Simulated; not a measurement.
Reaction (formal exchange of groups at a Ge–N bond): `C#[C][GeH2][NH2]` + SiH₄ → `C#[C][GeH2][SiH3]` + NH₃

Isolated molecules relaxed with PBE0-D4/def2-TZVP; ΔE leaves out vibrations. CBS: MP2 limit from def2 TZ/QZ plus the TZ coupled-cluster correction, frozen cores. This one scheme is used for every species. Functionals use def2-TZVPP. B3LYP here is the variant with VWN-RPA as its local correlation; programs differ in this. For Ge outer-core shells are correlated without core-valence functions, which leaves a few kJ/mol of doubt a bond. Scalar relativity is left out up to krypton. Each species was taken in one conformer, which may not be the lowest.

Question: Is it downhill or uphill in electronic energy at CCSD(T)/CBS, and by how much? (Best estimate.)

Answer: the program gave: Downhill: ΔE = -14.7 kJ/mol.

Question: What do these levels give: PBE-D4, r2SCAN-D4, B3LYP-D4, ωB97X-V, PBE, PBE0, HF/def2-TZVPP, SCS-MP2/def2-TZVPP, CCSD/def2-TZVPP, CCSD(T)/def2-TZVPP, SCS-MP2/def2-QZVPP, CCSD/CBS(def2)? (Estimate.)

Answer: The calculation gave: PBE-D4 -25.9, r2SCAN-D4 -17.6, B3LYP-D4 -14.9, ωB97X-V -10.9, PBE -24.2, PBE0 -21.5, HF/def2-TZVPP 4.8, SCS-MP2/def2-TZVPP -1.8, CCSD/def2-TZVPP -8.2, CCSD(T)/def2-TZVPP -9.3, SCS-MP2/def2-QZVPP -4.4, CCSD/CBS(def2) -13.7 kJ/mol.

Largest T1 diagnostic among the species: 0.013.

In def2-TZVPP, CCSD(T) changes the Hartree–Fock value by −14.0 kJ/mol (the triples alone add −1.0 kJ/mol) and MP2 changes it by −11.3 kJ/mol.

Wall-clock times of runs on species here (4 to 10 atoms): PBE0-D4/def2-TZVPP single point (4 runs), 0.45 to 3 s each; r2SCAN-D4/def2-TZVPP single point (4 runs), 1.2 to 5.5 s each; PBE0-D4/def2-TZVP relaxation (4 runs), 2 to 27 s each; CCSD(T)/def2-TZVPP single point (4 runs), 1 s to 2 min each. They ran on 2 to 4 threads of various AMD EPYC and Arm Neoverse processors (where recorded). Some hosts were shared, and the program was a development build.
